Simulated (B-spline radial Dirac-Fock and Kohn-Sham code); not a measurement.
## X-ray scattering factor of Th⁷⁰⁺

System: Th⁷⁰⁺, configuration [Ar] 3d2.

Method: relativistic Hartree-Fock (Dirac-Fock) wave functions, averaged over the configuration. Computed with a radial finite-basis atomic code. f₀ is the Fourier transform of the spherical electron density, S the Waller-Hartree incoherent function, and s = sin θ/λ.

```
s (Å⁻¹)      f₀       S
      0  20.000   0.000
   0.05  19.995   0.005
   0.06  19.993   0.007
   0.08  19.988   0.013
    0.1  19.980   0.020
   0.12  19.972   0.029
   0.15  19.956   0.045
   0.19  19.930   0.072
   0.25  19.879   0.125
   0.31  19.814   0.192
   0.39  19.706   0.301
    0.5  19.521   0.490
   0.63  19.247   0.766
    0.8  18.808   1.203
   1.02  18.116   1.875
   1.29  17.117   2.817
   1.63  15.700   4.097
   2.07  13.770   5.758
   2.62  11.482   7.657
   3.32   9.118   9.656
    4.2   7.159  11.551
   5.33   5.791  13.267
   6.75   4.746  14.808
```

f₀ starts at the number of electrons, 20, and has fallen to half at s ≈ 3.06 Å⁻¹. The sum of ⟨r²⟩ over the electrons is 0.2649 bohr².
